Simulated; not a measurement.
The numbers below are computed, except where a source is named.
The uranium ion U14+, configuration [Xe] 4f14 5d10. Level of theory: scalar-relativistic Kohn-Sham, BLYP, spin-polarised, spherical densities, finite nucleus; Fermi nuclear charge, rms radius 5.8571 fm (a radial shooting solver on a logarithmic mesh with Libxc functionals).

Normalised radial functions P(r) = r R(r), r in bohr:

| r | 5d |
|---|---|
| 0.002114 | 0.0002 |
| 0.003154 | 0.0006 |
| 0.004743 | 0.0017 |
| 0.007075 | 0.0047 |
| 0.01064 | 0.0132 |
| 0.01587 | 0.0351 |
| 0.02387 | 0.0885 |
| 0.0359 | 0.1991 |
| 0.05355 | 0.3688 |
| 0.08053 | 0.5074 |
| 0.1201 | 0.3527 |
| 0.1807 | -0.2565 |
| 0.2695 | -0.7252 |
| 0.4053 | -0.1374 |
| 0.6095 | 1.0186 |
| 0.9093 | 1.1976 |
| 1.367 | 0.4899 |
| 2.04 | 0.0658 |

5d: eigenvalue -314.57 eV, 2 radial nodes at r = 0.156, 0.425 bohr, <r> = 0.843 bohr, 90 % of the charge inside 1.21 bohr.

Cost: the run behind this took 0.31 s (wall time) on one thread (processor not recorded).
